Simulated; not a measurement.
Consider the formal exchange of groups at the Se–In bond: `[F][InH][SeH]` + `FC[SiH3]` → `FC([SiH3])[SeH]` + `[F][InH2]`.

Calculated with an electronic-structure code (gas phase, PBE0-D4/def2-TZVP geometries, no zero-point term in ΔE). CCSD(T)/CBS adds triple-zeta CCSD(T) − MP2 to the extrapolated MP2 energy (def2 sets, frozen cores). Functionals use def2-TZVPP. def2 core potentials past Kr. For In, Se outer-core shells are correlated without core-valence functions, which leaves a few kJ/mol of doubt a bond. Scalar relativity is left out up to krypton. Each species was taken in one conformer, which may not be the lowest.

(1) Is it downhill or uphill in electronic energy at CCSD(T)/CBS, and by how much? (Best estimate.)

(2) What do these levels give: PBE0-D4, ωB97X-V, PBE, r2SCAN, PBE0, HF/def2-TZVPP, SCS-MP2/def2-TZVPP, CCSD/def2-TZVPP, CCSD(T)/def2-TZVPP, HF/def2-QZVPP, MP2/def2-QZVPP, HF/CBS(def2)? (Estimate.)

Largest T1 diagnostic among the species: 0.016.

## Answers

(1) Computed: Uphill: ΔE = +35.7 kcal/mol.

(2) The program gave: PBE0-D4 34.9, ωB97X-V 34.3, PBE 34.0, r2SCAN 35.1, PBE0 35.7, HF/def2-TZVPP 40.2, SCS-MP2/def2-TZVPP 35.1, CCSD/def2-TZVPP 35.3, CCSD(T)/def2-TZVPP 34.5, HF/def2-QZVPP 40.1, MP2/def2-QZVPP 35.9, HF/CBS(def2) 40.1 kcal/mol.

The D4 term adds −1.6 kcal/mol with B3LYP and −0.8 kcal/mol with PBE0; it sums over pairs of atoms, weighted by their polarisabilities, and B3LYP, whose exchange is more repulsive, gets the larger term. In def2-TZVPP, CCSD(T) changes the Hartree–Fock value by −5.8 kcal/mol (the triples alone add −0.8 kcal/mol) and MP2 changes it by −5.0 kcal/mol. From PBE to PBE0 (25 % exact exchange), in def2-TZVPP and without D4, ΔE moves by +1.6 kcal/mol.

B3LYP here is the variant with VWN-RPA as its local correlation; programs differ in this.

Wall times of runs on species here (4 to 9 atoms): PBE0-D4/def2-TZVPP single point (4 runs), 0.9 to 3.7 s each on 2 to 4 threads; MP2/def2-QZVPP single point (2 runs), 10 to 20 s each on 2 to 4 threads; PBE0-D4/def2-TZVP relaxation (4 runs), 6 to 39 s each on 2 to 4 threads; PBE0-D4/def2-TZVP vibrational analysis (3 runs), 18 s to 1.9 min each on 2 threads. They ran on various AMD EPYC and Arm Neoverse processors (where recorded). Some hosts were shared, so the times are rough. The program was a development build.
